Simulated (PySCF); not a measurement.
Cards and structures have been mixed up. Pair them.

Structures:
1. `[H][Sn]([H])([CH3])[N](CC)CC`
2. `C=CCB(OC)OC`
3. `N#[C][Be][C]#N`
4. `O=[Se](F)F`

Card P (geometry PBE0-D3(BJ)/def2-TZVP):
- Rotational constants A, B, C: 6.531, 6.282, 4.157 GHz
- HOMO energy (B97-2/pcSseg-2): -9.42 eV
- Point group: Cs
- Dipole moment (B97-2/pcSseg-2): 2.77 D
- Isotropic shieldings of nuclei other than C and H, by class (GIAO B97-2/pcSseg-2): -71 (1 O), 127 (2 F), 365 (1 Se) ppm

Card Q (geometry PBE0-D3(BJ)/def2-SVP):
- Rotational constant B (linear): 1.766 GHz
- Static isotropic polarisability (wB97X-D/def2-SVPD): 41.6 au
- Dipole moment (wB97X-D/def2-SVPD): 0.00 D by symmetry (numerical residue 0.08 D)
- HOMO energy (wB97X-D/def2-SVPD): -12.47 eV
- 13C chemical shifts (computed TMS as zero) by class (GIAO B3LYP/pcSseg-1): 128.4 (2 C) ppm

Card R (geometry PBE0-D3(BJ)/def2-SVP):
* Rotational constants A, B, C: 2.017, 0.953, 0.789 GHz
* Static isotropic polarisability (wB97X-D/def2-SVPD): 111.5 au
* Dipole moment (wB97X-D/def2-SVPD): 0.92 D
* HOMO energy (wB97X-D/def2-SVPD): -7.58 eV
* Lowest triplet excitation (Tamm–Dancoff) (TDA wB97X-D/def2-SVPD): 4.84 eV

Card S (geometry PBE0-D3(BJ)/def2-SVP):
* Rotational constants A, B, C: 2.921, 1.333, 1.020 GHz
* Static isotropic polarisability (wB97X-D/def2-SVPD): 83.1 au
* Lowest singlet excitation (TDDFT wB97X-D/def2-SVPD): 6.79 eV (183 nm, f = 0.276)
* 13C chemical shifts (computed TMS as zero) by class (GIAO KT2/pcSseg-1): 134.0 (1 C), 112.5 (1 C), 52.6 (2 C), 25.2 (1 C) ppm
* Vertical ionisation energy (ΔSCF wB97X-D/def2-SVPD): 9.20 eV
* Strongest line among the 10 lowest singlet transitions (TDDFT wB97X-D/def2-SVPD): S1 at 6.79 eV (183 nm, f = 0.276)
* Isotropic shieldings of nuclei other than C and H, by class (GIAO KT2/pcSseg-1): 76 (1 B), 215 (2 O) ppm

Species are written as SMILES; each is one conformer at its optimised geometry, gas phase (atoms past krypton carry core potentials, spin–orbit coupling is left out); the electronic structure was computed with PySCF and density fitting. NMR classes are plain means over equivalent atoms (diastereotopic ones count apart unless rotation or inversion swaps them), as if these changed places fast.

**Question.** Which card belongs to which structure?

**Answer.** P = 4, Q = 3, R = 1, S = 2. What ties each card to its structure:
- 1 (card R), C5H15NSn, monoisotopic mass 209.0 u, 7 heavy atoms: an asymmetric top with C = 0.789 GHz, the lowest such constant on the cards; polarisability 111.5 au for 102 electrons, the largest shown; dipole 0.92 D.
- 2 (card S), C5H11BO2, monoisotopic mass 114.1 u, 8 heavy atoms: 5 C in 4 classes; the least shielded carbon (134.0 ppm) is an alkene CH carbon; an asymmetric top with C = 1.020 GHz; polarisability 83.1 au for 62 electrons.
- 3 (card Q), C2BeN2, monoisotopic mass 61.0 u, 5 heavy atoms: 2 C in 1 class; a linear rotor with B = 1.766 GHz; polarisability 41.6 au for 30 electrons, the smallest shown; a dipole under 0.05 D.
- 4 (card P), F2OSe, monoisotopic mass 133.9 u, 4 heavy atoms: point group Cs; an asymmetric top with C = 4.157 GHz, the highest such constant on the cards; dipole 2.77 D.

Wall time of the runs: B3LYP/pcSseg-1 NMR shielding (5 atoms), 1.9 s; B97-2/pcSseg-2 NMR shielding (4 atoms), 15 s; PBE0-D3(BJ)/def2-TZVP geometry optimisation (4 atoms), 51 s; KT2/pcSseg-1 NMR shielding (19 atoms), 60 s; TDDFT wB97X-D/def2-SVPD (3 runs, 5 to 22 atoms), 3.9 s to 4.8 min each; PBE0-D3(BJ)/def2-SVP geometry optimisation (3 runs, 5 to 22 atoms), 2.9 s to 9.5 min each. They ran on one thread of Arm Neoverse N1 or Intel Xeon at 2.5 GHz (where recorded). The times give a sense of scale, and aren't a controlled comparison. Some hosts were shared with other jobs, which can slow a run.
